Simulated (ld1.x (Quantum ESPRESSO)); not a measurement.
## Wu–Cohen TM dataset for actinium, fully relativistic all-electron reference.

ld1.x (Quantum ESPRESSO) 7.5 was run on this input:

```
&input
   title='Ac', zed=89., rel=2, dft='WC', iswitch=3,
   config='[Rn] 5f0 6d1 7s1.5 7p0', rel_dist='average',
   nld=7, rlderiv=3.75, eminld=-5.0, emaxld=5.0, deld=0.02
 /
 &inputp
   pseudotype=2, tm=.true., lloc=0,
   nlcc=.true.,
   file_pseudopw='Ac.UPF', file_wfcaegen='ae.wfc', file_wfcncgen='nc.wfc', file_beta='beta', file_chi='chi'
 /
4
6P  2  1   6.00   0.00  2.20  2.20  0.0
6D  3  2   1.00   0.00  3.45  3.45  0.0
5F  4  3   0.00   0.00  1.55  1.55  0.0
6S  1  0   2.00   0.00  1.95  1.95  0.0
 &test
   configts(1)='5f0 6s2 6p6 6d1 7s1.5 7p0'
 /
```

Command:

```bash
ld1.x < Ac.in > Ac.out
```

The program printed (shortened: banner, matrices, multipoles, cross overlaps and the repeated all-electron block are left out):

```
[... start of the log left out ...]
     R is outside the sphere for l=    3 j= 2.50
     R is outside the sphere for l=    3 j= 3.50

     ---------------------- Testing the pseudopotential ----------------------

     Ac
     dirac relativistic calculation

     atomic number is 89.00   valence charge is 11.00
     dft =WC   lsd =0 sic =0 latt =0  beta=0.20 tr2=1.0E-14
     mesh =1289 r(mesh) = 100.62127 xmin = -7.00 dx = 0.01250

     n l  j  nl             e AE (Ry)       e PS (Ry)    De AE-PS (Ry)
     4 3 2.5 5F   1( 0.00)       -0.20673       -0.20673        0.00000
     4 3 3.5 5F   1( 0.00)       -0.17527       -0.17527        0.00000
     1 0 0.5 6S   1( 2.00)       -3.17107       -0.00000       -3.17107  !
     2 1 0.5 6P   1( 2.00)       -2.04744       -0.00003       -2.04740  !
     2 1 1.5 6P   1( 4.00)       -1.55231       -0.00000       -1.55231  !
     3 2 1.5 6D   1( 0.40)       -0.36913       -0.00000       -0.36913  !
     3 2 2.5 6D   1( 0.60)       -0.33830       -0.00000       -0.33830  !
     2 0 0.5 7S   1( 1.50)       -0.46144       -0.00112       -0.46031  !
     3 1 0.5 7P   1( 0.00)       -0.26147       -0.33992        0.07844  !
     3 1 1.5 7P   1( 0.00)       -0.21158       -0.27506        0.06347  !

     eps = 4.7E-02  iter =201

     Etot =  -51568.898480 Ry,  -25784.449240 Ha, -701630.607411 eV
     Etotps =   -19.982015 Ry,      -9.991007 Ha,    -271.869157 eV

     Ekin =      13.525510 Ry,       6.762755 Ha,     184.023938 eV
     Encl =     -16.160918 Ry,      -8.080459 Ha,    -219.880484 eV
     Ehrt =       3.070308 Ry,       1.535154 Ha,      41.773673 eV
     Ecxc =     -20.416915 Ry,     -10.208458 Ha,    -277.786284 eV
     (Ecc =     -17.151879 Ry,      -8.575939 Ha,    -233.363201 eV)

     ---------------------- End of pseudopotential test ----------------------
```

The run took about 3.7 s on one core of a shared server CPU.
